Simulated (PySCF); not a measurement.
A TDDFT job was run through a driver script with this input:

```
{"job": {"kind": "uv", "xc": "PBE0", "basis": "def2-SVPD", "nstates": 8, "ntriplets": 3}, "charge": 0, "multiplicity": 1}
C     -2.551945     1.473919    -0.501558
C     -1.809818     0.500837    -0.002147
P     -0.873452    -0.664592    -1.052659
C     -1.453634    -2.222834    -0.229035
C      0.756566    -0.524906    -0.156353
C      1.462142     0.784041    -0.491385
C      2.810288     0.891677     0.210738
H     -2.634483     1.624328    -1.565558
H     -3.105847     2.158073     0.123080
H     -1.730172     0.353631     1.071553
H     -1.362921    -2.158308     0.854798
H     -2.494637    -2.394835    -0.495931
H     -0.859529    -3.058395    -0.594462
H      1.374713    -1.371406    -0.469995
H      0.593082    -0.604355     0.923581
H      0.825945     1.622326    -0.194349
H      1.604187     0.847502    -1.572788
H      3.467499     0.080689    -0.096866
H      3.293350     1.835611    -0.030442
H      2.683517     0.837674     1.290382
```

Output:

```
coarse grid: 16200 points
cycle   1  E = -576.9815913421  dE =  4.256e-01  |g| = 4.368e-01  |ddm| = 6.281e+00
cycle   2  E = -576.9739611202  dE =  7.630e-03  |g| = 4.774e-01  |ddm| = 1.425e+00
cycle   3  E = -577.0353551191  dE = -6.139e-02  |g| = 4.885e-02  |ddm| = 6.549e-01
cycle   4  E = -577.0357305930  dE = -3.755e-04  |g| = 3.311e-02  |ddm| = 1.365e-01
cycle   5  E = -577.0360087057  dE = -2.781e-04  |g| = 7.574e-03  |ddm| = 5.562e-02
cycle   6  E = -577.0360241204  dE = -1.541e-05  |g| = 1.671e-03  |ddm| = 1.670e-02
cycle   7  E = -577.0360248424  dE = -7.220e-07  |g| = 4.686e-04  |ddm| = 3.691e-03
final grid: 149016 points
cycle   8  E = -577.1103416331  dE = -6.107e-05  |g| = 9.636e-03  |ddm| = 2.104e-01
cycle   9  E = -577.1103348753  dE =  6.758e-06  |g| = 1.090e-02  |ddm| = 3.517e-02
cycle  10  E = -577.1103662332  dE = -3.136e-05  |g| = 8.214e-04  |ddm| = 1.506e-02
cycle  11  E = -577.1103664014  dE = -1.682e-07  |g| = 3.291e-04  |ddm| = 2.092e-03
cycle  12  E = -577.1103664270  dE = -2.561e-08  |g| = 1.097e-04  |ddm| = 7.033e-04
cycle  13  E = -577.1103664303  dE = -3.236e-09  |g| = 2.364e-05  |ddm| = 2.720e-04
cycle  14  E = -577.1103664304  dE = -1.446e-10  |g| = 7.327e-06  |ddm| = 6.087e-05
converged SCF energy = -577.1103664304

Static polarisability (au): isotropic 101.796, principal 85.033 104.995 115.361

Singlet excitations
state   eV       nm        f      main configurations
  1   5.0535    245.3   0.00579   H->L 0.99
  2   6.4189    193.2   0.04962   H->L+1 0.88, H->L+2 0.09
  3   6.6887    185.4   0.04052   H->L+3 0.81, H-1->L 0.09
  4   6.7212    184.5   0.06750   H->L+2 0.82, H->L+1 0.09
  5   7.0170    176.7   0.22438   H-1->L 0.40, H-2->L 0.28, H->L+3 0.14
  6   7.1096    174.4   0.09556   H->L+4 0.57, H-2->L 0.23
  7   7.1984    172.2   0.21506   H->L+4 0.28, H-1->L 0.28, H-3->L 0.18
  8   7.3734    168.2   0.02756   H->L+5 0.70

Triplet excitations (Tamm-Dancoff, eV): 4.3769 4.8176 5.4387
```

Level of theory: PySCF, TDDFT PBE0/def2-SVPD, vertical, gas phase, core orbitals frozen in the response. Geometry: GFN2-xTB, one conformer, isolated molecule.

(1) What share of the summed oscillator strength falls to the strongest level in this window?

(2) Which orbital energies lie behind H and L?

(3) What is the gap between the lowest singlet and the lowest triplet?

(4) Give the energy of state 5 in hartree, cm⁻¹ and kJ/mol.

(5) What transition dipole goes with state 5?

(6) Write the structure that the coordinates describe.

Answers

(1) State 5 at 177 nm: 0.2244 of 0.7260, or 31%.

(2) HOMO -6.61 eV and LUMO -0.20 eV, a gap of 6.41 eV; state 1 differs from that by -1.36 eV.

(3) 5.0535 − 4.3769 = 0.6766 eV (full response against Tamm–Dancoff).

(4) 0.25787 hartree, 56596 cm⁻¹, 677.0 kJ/mol.

(5) |μ|² = 3f / (2ΔE) = 3 × 0.2244 / (2 × 0.2579) = 1.305 au, so |μ| = 2.90 D.

(6) `C=CP(C)CCC` (C6H13P), point group C1.

The SCF starts on a coarse grid; the energy jumps when the final grid takes over, and dE counts afresh there. H and L stand for HOMO and LUMO.

Shape of the structure used: `[CH2:1]=[CH:2][P:3]([CH3:4])[CH2:5][CH2:6][CH3:7]`: C1–C2–P3–C4 -131°, C2–P3–C5–C6 -76°, P3–C5–C6–C7 -179°.

Run time: the TDDFT PBE0/def2-SVPD run behind this (20 atoms in its input) took 62 s of wall time on one thread of Arm Neoverse V1, with a peak memory of 1 GiB. The host was shared, so the time is rough.
